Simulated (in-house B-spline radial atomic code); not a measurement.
Ra. Computed with a B-spline radial atomic code. Model: non-relativistic spherical atom: semilocal Troullier-Martins pseudo-atom, one channel per l, against all electrons, high spin, G0W0 and RPA with empty states to l = 8, local potential for every l without a channel, a model core (radius 0 = none) keeps its share of the functional.

The core holds an angular momentum without a channel of its own, so the local potential lets valence electrons into it.

Without relativity these are model numbers for so heavy an element.

What the tables leave out is listed at the end.

The pseudopotential gives back the lowest level of each angular momentum of its own functional in the configuration it was made in; a second state of the same l is only approximately right. Exact exchange, RPA and GW see the smooth pseudo-orbitals and miss the exchange with the core, for which the functional's share stands in. The column with an uncorrelated core keeps all orbitals and exact exchange, and so separates missing core correlation from pseudisation. Only the three outermost levels and the lowest empty one were computed. RPA here is direct RPA, with no exchange kernel, and its energies carry an (l + 1/2)⁻⁴ tail. A hybrid on a potential with a model core restores only its own semilocal share of the core's exchange.

Command:
```bash
python run_psgw.py task.json out
```
Settings (lengths in bohr, energies in hartree):
```
Z                      88
electrons              88
configuration          [Rn] 7s2
generated_in           [Rn] 7s2
functional             lda,vwn
core_shells            14
radius_factor          1
core_correction        True
ion_configuration      [Rn] 7s1
```

Time taken, with all properties: 94 s on 1 thread of Arm Neoverse N1, on a shared host.

Given: made with LDA VWN5; model core radius 1.543 bohr; local radius 2.133 bohr; mean-field start PBE0.

Valence shells of the generating configuration: 6p, 7s.

Channel: s 3.4, p 1.909, d 2.702 (radii in bohr).

Computed: largest level miss in the spin-unpolarised generating configuration 0 eV; valence RPA correlation energy all-electron orbitals -0.29296 hartree; valence RPA correlation energy pseudo -0.38322 hartree; all-electron RPA polarisability, core included 201.33 bohr³; ionisation by mean-field all-electron 4.7245 eV; ionisation by mean-field pseudo minus all 0.1 eV; ionisation by RPA all-electron 5.0538 eV.

```
     level  occupied  mean-field all-electron (eV)  mean-field pseudo minus all (eV)  G0W0 all-electron (eV)  G0W0 uncorrelated core minus all (eV)  G0W0 pseudo minus all (eV)  exchange self-energy all-electron (eV)  exchange self-energy pseudo (eV)
        7s         1                       -3.4204                            -0.085                 -4.9747                                  0.073                      -0.225                                 -5.7707                           -5.7296
6d (empty)         0                       -1.8296                             0.048                -0.83453                                  0.122                       0.084                                 -4.2234                           -2.6883
```

What is the ionisation by RPA pseudo minus all?

0.198 eV.

What is the pseudo-atom RPA polarisability?

187.91 bohr³.

Among the listed levels the largest G0W0 shift of the pseudo-atom is -0.23 eV, for 7s on the PBE0 start, while leaving the core uncorrelated moves that level by +0.07 eV. So pseudisation and the lost core exchange, not the missing core correlation, make the error. Not in the tables (levels of low weight, unsolved or above zero; the highest and the empty levels are kept at any weight): the LDA start was refused, since an empty level lay at or below an occupied one; on PBE0 the G0W0 levels 6p (pseudo minus all +1.63 eV, weights 0.53 and 0.40); no Hartree-Fock pseudo-atom is run with a model core.
